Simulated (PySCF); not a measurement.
H$_{2}$O$_{2}$Zn (SMILES [OH][Zn][OH]), singlet, at a GFN2-xTB geometry (such geometries of metal compounds can be far from the true shape); R2SCAN/6-31G (PySCF).

This input is right and runs as meant.

Here is a job for PySCF.
```python
from pyscf import gto, scf, dft

mol = gto.Mole()
mol.atom = '''
Zn
O  1 1.708015
H  2 0.954807 1 123.453919
O  1 1.708015 2 144.148352 3 -180.000000
H  4 0.954807 1 123.453920 2 -180.000000
'''
mol.basis = '6-31g'
mol.verbose = 3
mol.build()

mf = dft.RKS(mol)
mf.xc = 'r2scan'
mf.kernel()
```

It converges to -1930.59835 Eh.

Edit:
```diff
 mol.basis = '6-31g'
+mol.max_memory = 4
 mol.build()
```

Problem. What does the program do after this edit?

Solution. max_memory was typed in GB, but PySCF reads MB. The program accepts it and gives the same energy as the correct input, -1930.59835 Eh, so here the slip leaves the result unchanged. It does cost time: the run took roughly twice as long (a rough timing, on shared cores).

Edit:
```diff
 '''
-mol.basis = '6-31g'
+mol.basis = '6-311g**'
 mol.build()
```

Problem. What does the program do after this edit?

Solution. 6-311G** has no functions for one of the elements. The run stops with an error: `pyscf.lib.exceptions.BasisNotFoundError: Basis set not found for Zn in 6-311g**`.

Edit:
```diff
 mf.xc = 'r2scan'
+mf.grids.level = 0
 mf.kernel()
```

Problem. What happens when this is run?

Solution. grids.level = 0 is too coarse. The run ends without an error, but with the wrong result: -1930.61246 Eh against -1930.59835 Eh for the correct input (-8.85 kcal/mol). Signs: electrons on the grid 48.008 in place of 48.000.
